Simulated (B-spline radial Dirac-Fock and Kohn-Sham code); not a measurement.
## Lr: non-radiative channels of the M4 vacancy

System: the free lawrencium atom, [Rn] 5f14 7s2 7p1.

Input file task.json (cfg lists n, l and occupation; rrms is the nuclear radius in fm):

```json
{"items": [{
  "Z": 103,
  "q": 0,
  "cfg": [[1, 0, 2], [2, 0, 2], [2, 1, 6], [3, 0, 2], [3, 1, 6], [3, 2, 10], [4, 0, 2], [4, 1, 6], [4, 2, 10], [4, 3, 14], [5, 0, 2], [5, 1, 6], [5, 2, 10], [5, 3, 14], [6, 0, 2], [6, 1, 6], [7, 0, 2], [7, 1, 1]],
  "A": 266,
  "rrms": 5.9465,
  "do": ["binding", "quiet", "decay"],
  "holes": ["K", "L1", "L2", "L3", "M1", "M2", "M3", "M4", "M5", "N1", "N2", "N3", "N4", "N5", "N6", "N7"]
}]}
```

Command: `python xray_run.py task.json out`

Method: independent-particle rates on relativistic LDA orbitals of the hole state (multipoles up to L = 3, Coulomb Auger matrix elements, transition energies from Dirac-Fock). Computed with a B-spline atomic structure program. Kinetic energies are configuration averages from the vacuum level; the two-hole energies are estimated from single-hole states.

```
transition  kinetic energy (eV)  width (meV)  share (%)
   M4-M5O4                90.38          215        4.4
   M4-M5O6                262.3          256        5.2
   M4-N1N4               1752.2          125        2.6
   M4-N2N4               1969.4          113        2.3
   M4-N1N6               2264.4         87.3        1.8
   M4-N3N4               2412.8          203        4.1
   M4-N2N6               2478.3         79.6        1.6
   M4-N4N4               2743.1          193        3.9
   M4-N4N5               2820.8          371        7.6
   M4-N4N6               3260.3          243        5.0
   M4-N4N7               3277.9          282        5.8
   M4-N5N6               3335.1          300        6.1
   M4-N6N6               3771.0          297        6.1
   M4-N6N7               3791.2          843       17.2
   M4-N4O5               3793.5         78.8        1.6
   M4-N6O7               4464.6         98.8        2.0
```

The listed channels hold 77 % of the non-radiative rate. Summed by principal shells, of 4.89 eV in all: MNN 67.5 %, MNO 19.3 %, MMO 10.8 %, MOO 1.4 %, MNP 0.6 %, MMP 0.2 %.
